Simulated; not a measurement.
Reactions of CH$_{3}$ClGeO, SMILES `C[O][Ge][Cl]`.

Isolated molecules relaxed with PBE0-D4/def2-TZVP; ΔE leaves out vibrations. CCSD(T)/CBS adds triple-zeta CCSD(T) − MP2 to the extrapolated MP2 energy (def2 sets, frozen cores). This one scheme is used for every species, atoms too. No spin–orbit coupling; open shells (•) take unrestricted orbitals. Spin–orbit coupling would lower the free atoms: a little for C, Cl, O; clearly for Ge. Bonds to Ge are less sure, by a few kJ/mol each and by 10 to 20 or more in all where they break to atoms, as the def2 sets lack core-valence functions. Scalar relativity is left out up to krypton. Each species was taken in one conformer, which may not be the lowest.

(1) Order these by ΔE at CCSD(T)/CBS, lowest first. (An estimate is asked.)
A. `C[O][Ge][Cl]` + `CC([SiH3])BF` → `C[O][Ge][F]` + `CC([SiH3])BCl`
B. `C[O][Ge][Cl]` + `C=C[SiH](N)OC` → `C[O][Ge][O]C` + `C=C[SiH](N)Cl`
C. `C[O][Ge][Cl]` + H₂ → `[Cl][GeH]` + CH₃OH
D. `C[O][Ge][Cl]` → C• + Cl• + Ge• + 3 H• + O•
E. `C[O][Ge][Cl]` + `BO[SiH](N)[SiH3]` → `C[O][Ge][NH2]` + `BO[SiH]([SiH3])Cl`
F. `C[O][Ge][Cl]` → `[Cl][GeH]` + `C=O`
G. `C[O][Ge][Cl]` → `O=[CH][GeH2][Cl]`
H. `C[O][Ge][Cl]` + `CC(=O)OC(C)C` → `CC(C)[O][Ge][Cl]` + `COC(C)=O`

Largest T1 diagnostic: 0.015, for `C=O`.

Results:

(1) H (+4.0 kJ/mol), E (+27.8 kJ/mol), B (+36.0 kJ/mol), A (+50.4 kJ/mol), C (+101.4 kJ/mol), G (+135.9 kJ/mol), F (+226.4 kJ/mol), D (+2489.8 kJ/mol).

Wall times of runs on species here (2 to 17 atoms): PBE0-D4/def2-TZVP relaxation (18 runs), 0.15 to 82 s each on 2 to 4 threads, plus one NVIDIA H100 GPU for 3 of the runs; PBE0-D4/def2-TZVP vibrational analysis (12 runs), 0.15 s to 2.9 min each on 2 to 4 threads. They ran on various AMD EPYC, Arm Neoverse and Intel Xeon processors (where recorded). Some hosts and some GPUs were shared, and the program was a development build.
